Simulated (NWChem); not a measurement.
```tsv
	SMILES	formula	geometry optimised at
A	[CH3][GeH2][CH3]	C2H8Ge	PBE0/def2-SVP
B	[CH3][HfH2][CH3]	C2H8Hf	PBE0/def2-SVP
C	[CH3][TiH2][CH3]	C2H8Ti	PBE0/def2-SVP
D	C[O][Sn][F]	CH3FOSn, singlet	PBE0/def2-SVP
```

### Question
Rank by lowest singlet excitation energy, lowest first, as NWChem gives it at PBE0/def2-SVPD, TDA; def2 core potentials past Kr. Flexible species stand in one conformer each, which need not be the lowest.

### Answer
C (3.63 eV), D (4.19 eV), B (4.53 eV), A (7.91 eV)
